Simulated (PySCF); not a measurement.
C3H9OSi, charge +1, singlet, at a GFN2-xTB geometry (a state made from the parent by changing its charge); DF-PBE0/def2-SVP (PySCF).

Here is a job for PySCF.
```python
from pyscf import gto, scf, dft

mol = gto.M(
    atom='''
C     2.190902   -0.871421    0.223980
O     1.089555    0.014586    0.213564
Si   -0.452737    0.161364   -0.049724
C    -0.928348    1.938639    0.292345
C    -1.514130   -1.280166   -0.614797
H     2.203411   -1.485962   -0.674627
H     2.138139   -1.509466    1.105658
H     3.094677   -0.264860    0.267863
H    -1.379969    2.406729   -0.580926
H    -1.658739    2.008200    1.097056
H    -0.054264    2.527349    0.578178
H    -1.415792   -2.136999    0.056227
H    -1.224479   -1.621626   -1.611355
H    -2.571646   -1.021452   -0.659606
''',
    basis='def2-svp',
    charge=1,
    spin=0,
    verbose=4,
)

mf = dft.RKS(mol)
mf.xc = 'pbe0'
mf = mf.density_fit(auxbasis='def2-universal-jkfit')
mf.kernel()
```

Question: Predict the main parts of the log of this PySCF run.

Answer: 
```
PySCF version 2.14.0

[INPUT] verbose = 4
[INPUT] num. atoms = 14
[INPUT] num. electrons = 48
[INPUT] charge = 1
[INPUT] spin (= nelec alpha-beta = 2S) = 0
[INPUT] symmetry False subgroup None
[INPUT] Mole.unit = angstrom
[INPUT] Symbol           X                Y                Z      unit          X                Y                Z       unit  Magmom
[INPUT]  1 C      2.190902000000  -0.871421000000   0.223980000000 AA    4.140204745762  -1.646747029195   0.423260857380 Bohr   0.0
[INPUT]  2 O      1.089555000000   0.014586000000   0.213564000000 AA    2.058960547650   0.027563545253   0.403577470067 Bohr   0.0
[INPUT]  3 Si    -0.452737000000   0.161364000000  -0.049724000000 AA   -0.855548936457   0.304933766364  -0.093964741818 Bohr   0.0
[INPUT]  4 C     -0.928348000000   1.938639000000   0.292345000000 AA   -1.754323468288   3.663496764401   0.552451983886 Bohr   0.0
[INPUT]  5 C     -1.514130000000  -1.280166000000  -0.614797000000 AA   -2.861291016988  -2.419163133980  -1.161797952204 Bohr   0.0
[INPUT]  6 H      2.203411000000  -1.485962000000  -0.674627000000 AA    4.163843329854  -2.808061211511  -1.274860266237 Bohr   0.0
[INPUT]  7 H      2.138139000000  -1.509466000000   1.105658000000 AA    4.040497126251  -2.852477334343   2.089390807434 Bohr   0.0
[INPUT]  8 H      3.094677000000  -0.264860000000   0.267863000000 AA    5.848091973991  -0.500512861352   0.506187708904 Bohr   0.0
[INPUT]  9 H     -1.379969000000   2.406729000000  -0.580926000000 AA   -2.607763470390   4.548058666048  -1.097791038639 Bohr   0.0
[INPUT] 10 H     -1.658739000000   2.008200000000   1.097056000000 AA   -3.134562422135   3.794948003352   2.073135383311 Bohr   0.0
[INPUT] 11 H     -0.054264000000   2.527349000000   0.578178000000 AA   -0.102544098423   4.775997431193   1.092598071249 Bohr   0.0
[INPUT] 12 H     -1.415792000000  -2.136999000000   0.056227000000 AA   -2.675459129350  -4.038342838469   0.106253630806 Bohr   0.0
[INPUT] 13 H     -1.224479000000  -1.621626000000  -1.611355000000 AA   -2.313929955281  -3.064429016474  -3.045019639449 Bohr   0.0
[INPUT] 14 H     -2.571646000000  -1.021452000000  -0.659606000000 AA   -4.859706629333  -1.930264529389  -1.246474690120 Bohr   0.0

nuclear repulsion = 235.242769576822
number of shells = 59
number of NR pGTOs = 195
number of NR cGTOs = 119
basis = def2-svp
ecp = {}

******** <class 'pyscf.df.df_jk.DFRKS'> ********
method = DFRKS
initial guess = minao
damping factor = 0
level_shift factor = 0
DIIS = <class 'pyscf.scf.diis.CDIIS'>
diis_start_cycle = 1
diis_space = 8
diis_damp = 0
SCF conv_tol = 1e-09
SCF conv_tol_grad = None
SCF max_cycles = 50
direct_scf = False
XC library pyscf.dft.libxc version 7.1.2
    S. Lehtola, C. Steigemann, M. J. T. Oliveira, and M. A. L. Marques,  SoftwareX 7, 1–5 (2018)
XC functionals = pbe0
    C. Adamo and V. Barone,  J. Chem. Phys. 110, 6158 (1999)
    M. Ernzerhof and G. E. Scuseria,  J. Chem. Phys. 110, 5029 (1999)
radial grids:
    Treutler-Ahlrichs [JCP 102, 346 (1995); DOI:10.1063/1.469408] (M4) radial grids

becke partition: Becke, JCP 88, 2547 (1988); DOI:10.1063/1.454033
pruning grids: <function nwchem_prune>
grids dens level: 3
symmetrized grids: False
atomic radii adjust function: <function treutler_atomic_radii_adjust>
small_rho_cutoff = 0
Set gradient conv threshold to 3.16228e-05
Initial guess from minao.
tot grids = 163888
******** <class 'pyscf.df.df.DF'> ********
auxbasis = def2-universal-jkfit
init E= -484.108585092597
  HOMO = -0.369574712375615  LUMO = -0.0952888881074241  gap/eV = 7.46370
cycle= 1 E= -483.543624806317  delta_E= 0.565  |g|= 0.645  |ddm|= 3.53
  HOMO = -0.42763198186002  LUMO = -0.261549506906585  gap/eV = 4.51933
cycle= 2 E= -483.383283714292  delta_E= 0.16  |g|= 1.11  |ddm|= 1.46
  HOMO = -0.519539145170169  LUMO = -0.261799463147715  gap/eV = 7.01345
cycle= 3 E= -483.630573827323  delta_E= -0.247  |g|= 0.161  |ddm|= 0.977
  HOMO = -0.509722880412665  LUMO = -0.251330886161363  gap/eV = 7.03120
cycle= 4 E= -483.636494739401  delta_E= -0.00592  |g|= 0.0344  |ddm|= 0.174
  HOMO = -0.508333195660721  LUMO = -0.250200543835382  gap/eV = 7.02415
cycle= 5 E= -483.63679713191  delta_E= -0.000302  |g|= 0.00511  |ddm|= 0.0321
  HOMO = -0.509040166164229  LUMO = -0.250855747490858  gap/eV = 7.02556
cycle= 6 E= -483.636802998697  delta_E= -5.87e-06  |g|= 0.00125  |ddm|= 0.00555
  HOMO = -0.508901201442828  LUMO = -0.250673325807644  gap/eV = 7.02674
cycle= 7 E= -483.636803402755  delta_E= -4.04e-07  |g|= 0.000248  |ddm|= 0.00142
  HOMO = -0.508945158751304  LUMO = -0.250678214062731  gap/eV = 7.02780
cycle= 8 E= -483.636803418414  delta_E= -1.57e-08  |g|= 7.66e-05  |ddm|= 0.000287
  HOMO = -0.508948725520193  LUMO = -0.250688231563584  gap/eV = 7.02763
cycle= 9 E= -483.636803419929  delta_E= -1.51e-09  |g|= 1.13e-05  |ddm|= 8.23e-05
  HOMO = -0.508947107734612  LUMO = -0.250687253969805  gap/eV = 7.02761
cycle= 10 E= -483.636803419952  delta_E= -2.39e-11  |g|= 2.94e-06  |ddm|= 1.22e-05
  HOMO = -0.508946756535239  LUMO = -0.250687272767831  gap/eV = 7.02760
Extra cycle  E= -483.636803419954  delta_E= -1.59e-12  |g|= 3.75e-06  |ddm|= 5.72e-06
converged SCF energy = -483.636803419954
```
